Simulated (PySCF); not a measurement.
Species: Ni(CS)(CO)3, C4NiO3S (singlet state).
Bonds: Ni1–C2, Ni1–C4, Ni1–C6, Ni1–C8, C2–S3, C4–O5, C6–O7, C8–O9.

Level of theory: PySCF 2.14.0, PBE0-D3(BJ)/def2-SVP geometry optimisation, gas phase.

Problem. How far are the bound atoms from Ni1?

Solution. 4 atoms: C2 1.787 Å, C4 1.815 Å, C8 1.817 Å, C6 1.817 Å. The nearest atom not counted as bound is O5, at 2.95 Å (others tie with it).

Problem. List the angles at Ni1.

Solution. 
```json
{"angle": "C2–Ni1–C6", "degrees": "110.6", "distance of the outer atoms (Å)": "2.96"}
{"angle": "C2–Ni1–C8", "degrees": "110.6", "distance of the outer atoms (Å)": "2.96"}
{"angle": "C2–Ni1–C4", "degrees": "109.7", "distance of the outer atoms (Å)": "2.95"}
{"angle": "C6–Ni1–C8", "degrees": "109.0", "distance of the outer atoms (Å)": "2.96"}
{"angle": "C4–Ni1–C8", "degrees": "108.6", "distance of the outer atoms (Å)": "2.95"}
{"angle": "C4–Ni1–C6", "degrees": "108.2", "distance of the outer atoms (Å)": "2.94"}
```

Problem. What is the shape at Ni1?

Solution. Tetrahedral: angles from 108.2° to 110.6°; τ4 = (360° − α − β)/141° = 0.98 with α and β the two widest (0 for a square, 1 for a tetrahedron). The Ni–C distances aren't all alike: 1.787 to 1.817 Å. Differences among atoms that C3v makes equivalent are scatter left by the optimiser.

Problem. What are the other bond lengths?

Solution. C2–S3 1.542 Å; C4–O5, C6–O7, C8–O9 1.138 Å.

Problem. Give some angles away from the centre.

Solution. Ni1–C2–S3 179.3°, Ni1–C4–O5 178.5°.

Problem. What are the rotational constants (commonest isotopes, rigid rotor)?

Solution. A = 1064, B = 751.1, C = 746.2 MHz: a prolate symmetric top.

Point group: C3v (tolerance 0.08 Å). Charge 0, singlet. Whether it is a minimum is left open (no frequencies).

Timing: the PBE0-D3(BJ)/def2-SVP geometry optimisation behind this (9 atoms in its input) took 2.3 min (wall time) on one thread of Arm Neoverse V1, with a peak memory of 0.59 GiB. The host was shared with other jobs.
